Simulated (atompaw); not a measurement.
Logarithmic derivatives: S, PAW (atompaw)

```
Element                 : sulfur
Generator               : atompaw 4.2.0.5
Type                    : PAW
Functional              : PBE
Relativity              : scalar-relativistic
Frozen core             : [Ne]
Valence charge          : 6
Reference configuration : 3s2 3p4
Partial waves           : 3s (bound): rc 1.20 bohr; 3s channel at -0.4 Ry: rc 1.20 bohr; 3p (bound): rc 1.20 bohr; 3p channel at 1.35 Ry: rc 1.20 bohr; 3d channel at 0.1 Ry: rc 1.20 bohr; 3d channel at 1.05 Ry: rc 1.20 bohr
Local potential         : bessel scheme, radius 1.15 bohr
Core correction         : smooth core density matched at 1.10 bohr
Augmentation charge     : sinc compensation charge, radius 1.15 bohr; PAW radius 1.20 bohr; waves and projectors: custom rrkj vanderbiltortho
```

The phase is arctan(r·u′/u) with u = r·R(r), unwrapped; energies in Ry, scanned from -3 to 5 Ry. A pole is an energy at which the radial function vanishes at the test radius. The pseudo phase is shifted by a multiple of π to meet the all-electron one at the reference energy, and phase errors are pseudo minus all-electron; the curves can meet again beyond the range given. Levels narrower than the energy grid can be missing from the lists of poles.

**Question.** For each channel, where are the poles, and over which energies does the pseudopotential scatter like the atom?

**Answer.**

| channel | radius (bohr) | reference energy (Ry) | poles, all-electron | poles, pseudo | unbroken range about the reference energy with phases within 0.05 rad | phase error 1 Ry above the reference energy (rad) |
| --- | --- | --- | --- | --- | --- | --- |
| s | 1.20 | -1.27 | none | 0.38 | below 0.4 | -0.000 |
| p | 1.20 | -0.52 | none | none | the whole range | -0.000 |
| d | 1.20 | 0.10 | none | none | the whole range | -0.000 |

Phases in the s channel:

| E (Ry) | all-electron | pseudo |
| --- | --- | --- |
| -3.00 | 0.919 | 0.918 |
| -2.76 | 0.886 | 0.886 |
| -2.52 | 0.849 | 0.849 |
| -2.28 | 0.808 | 0.808 |
| -2.04 | 0.763 | 0.763 |
| -1.80 | 0.712 | 0.712 |
| -1.56 | 0.654 | 0.654 |
| -1.32 | 0.589 | 0.589 |
| -1.08 | 0.517 | 0.516 |
| -0.84 | 0.435 | 0.435 |
| -0.60 | 0.345 | 0.345 |
| -0.36 | 0.246 | 0.246 |
| -0.12 | 0.138 | 0.138 |
| 0.12 | 0.024 | 0.023 |
| 0.36 | -0.094 | -0.135 |
| 0.60 | -0.213 | -3.349 |
| 0.84 | -0.329 | -3.466 |
| 1.08 | -0.441 | -3.577 |
| 1.32 | -0.545 | -3.681 |
| 1.56 | -0.640 | -3.776 |
| 1.80 | -0.727 | -3.862 |
| 2.04 | -0.804 | -3.939 |
| 2.28 | -0.874 | -4.007 |
| 2.52 | -0.935 | -4.069 |
| 2.76 | -0.990 | -4.123 |
| 3.00 | -1.039 | -4.171 |
| 3.24 | -1.083 | -4.215 |
| 3.48 | -1.122 | -4.253 |
| 3.72 | -1.157 | -4.288 |
| 3.96 | -1.189 | -4.320 |
| 4.20 | -1.218 | -4.348 |
| 4.44 | -1.244 | -4.374 |
| 4.68 | -1.268 | -4.397 |
| 4.92 | -1.290 | -4.419 |

Run time: the atompaw run behind this needed 1.1 s on one thread (processor not recorded). Command: `atompaw < S.input > S.log`.
